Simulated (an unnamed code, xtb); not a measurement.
Final energies of [BH2(OH)2]−, multiplicity 1 in kcal/mol relative to the start "square pyramidal with the centre at the apex", each level at its own relaxed geometry (xtb for GFN2-xTB, else the unnamed code in def2-TZVPD; correlated levels with the program's default frozen cores; the unnamed code runs restricted). Saddle points were followed down their imaginary modes. A star marks a level that ends at another structure (bonds, symmetry or shape) than MP2. A few starts can't show that the lowest structure is among them.

MP2 started from a stationary point reached with B3LYP (VWN5)-D3(BJ)/def2-TZVPD, and so inherits that basin.

The structure taken as zero, at frozen-core MP2/def2-TZVPD:

```xyz
7

B      0.2901     0.3174     0.0866
H      1.1503     0.7133    -0.7149
H      0.3521     0.9305     1.1632
O     -1.1061     0.5529    -0.4315
H     -1.1499     0.1042    -1.2845
O      0.5551    -1.1558     0.2671
H     -0.0916    -1.4626     0.9140
```
Charge -1, spin multiplicity 1.

```tsv
start	ends at MP2 as	GFN2-xTB	B3LYP (VWN5)-D3(BJ)	MP2
trigonal monopyramidal, O at the apex	same bonds, tetrahedral (C1); against the zero: another conformation, H–O–B–O torsions 50/133° against 61°	1.8*	1.6	1.7
square pyramidal with the centre at the apex	same bonds, tetrahedral (C2)	0.0	0.0	0.0
```

* trigonal monopyramidal, O at the apex, GFN2-xTB: same bonds, tetrahedral (C1); against MP2: another conformation, H–O–B–O torsions 34/175° against 50/133°.
